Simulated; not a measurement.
Consider the substitution at a C–Ge bond: `[CH3][GeH2][CH]=[Se]` + `BCO` → `BCOC` + `[GeH3][CH]=[Se]`.

Calculated with an electronic-structure code (gas phase, PBE0-D4/def2-TZVP geometries, no zero-point term in ΔE). CCSD(T)/CBS adds triple-zeta CCSD(T) − MP2 to the extrapolated MP2 energy (def2 sets, frozen cores). DFT in def2-TZVPP. For Ge, Se outer-core shells are correlated without core-valence functions, which leaves a few kJ/mol of doubt a bond. Scalar relativity is left out up to krypton. One conformer a species, not always the lowest. Close contacts that the SMILES don't draw, and that count in the energies: O···B 1.68 Å in `BCO`.

`[CH3][GeH2][CH]=[Se]`:

Z-matrix (Å, degrees):
```
C
Ge 1 1.941
H 1 1.090 2 110.0
H 1 1.091 2 110.0 3 120.3
H 1 1.090 2 110.0 3 -119.4
C 2 1.959 1 110.5 3 59.7
H 2 1.543 1 112.0 3 -59.7
H 2 1.543 1 112.0 3 179.1
Se 6 1.752 2 124.7 1 -0.1
H 6 1.091 2 117.6 1 179.9
```

`BCO`:

```xyz
8

B     0.639    0.188    0.599
C    -0.786    0.183   -0.013
O     0.108   -0.877   -0.580
H     0.857   -0.411    1.609
H     1.457    0.931    0.135
H    -1.097    0.884   -0.782
H    -1.622   -0.319    0.464
H     0.445   -0.579   -1.432
```

`BCOC`:

Cartesian coordinates in Å:
```
B 1.766 0.626 -0.723
C 0.317 0.472 -0.208
O -0.036 -0.825 0.191
C -1.356 -0.910 0.648
H 2.524 -0.295 -0.776
H 2.116 1.716 -1.075
H 0.173 1.198 0.619
H -0.365 0.847 -0.999
H -1.523 -0.263 1.521
H -1.542 -1.945 0.935
H -2.073 -0.622 -0.134
```

`[GeH3][CH]=[Se]`:

Z-matrix (Å, degrees):
```
Ge
C 1 1.953
H 1 1.539 2 108.9
H 1 1.530 2 108.8 3 121.3
H 1 1.539 2 108.6 3 -117.8
Se 2 1.750 1 124.7 3 -123.8
H 2 1.091 1 117.4 3 56.3
```

| level | ΔE (eV) |
| --- | --- |
| B2PLYP | 0.71 |
| MP2/def2-TZVPP | 0.93 |

(1) What does CCSD(T)/CBS give? (Estimate.)

Largest T1 diagnostic among the species: 0.014.

Answers

(1) The calculation gave: +0.81 eV. The listed levels differ from it by -0.10, 0.12 eV.

In def2-TZVPP, CCSD(T) changes the Hartree–Fock value by +0.51 eV (the triples alone add +0.07 eV) and MP2 changes it by +0.61 eV. The D4 term adds +0.04 eV with B3LYP and +0.02 eV with PBE0; it sums over pairs of atoms, weighted by their polarisabilities, and B3LYP, whose exchange is more repulsive, gets the larger term.

B3LYP here is the variant with VWN-RPA as its local correlation; programs differ in this.

CCSD(T)/CBS has its own doubt, a few kJ/mol and more with outer-core shells, so smaller differences from it don't rank the levels.

Wall times of runs on species here (7 to 11 atoms): PBE0-D4/def2-TZVPP single point (4 runs), 1.6 to 4.1 s each on 2 to 4 threads; PBE0-D4/def2-TZVP relaxation (4 runs), 16 to 49 s each on 2 to 4 threads; CCSD(T)/def2-TZVPP single point (4 runs), 20 s to 4.6 min each on 2 to 4 threads; PBE0-D4/def2-TZVP vibrational analysis (3 runs), 49 s to 2.5 min each on 2 threads. They ran on Arm Neoverse V1 or Arm Neoverse V2. The hosts were shared, and the program was a development build.
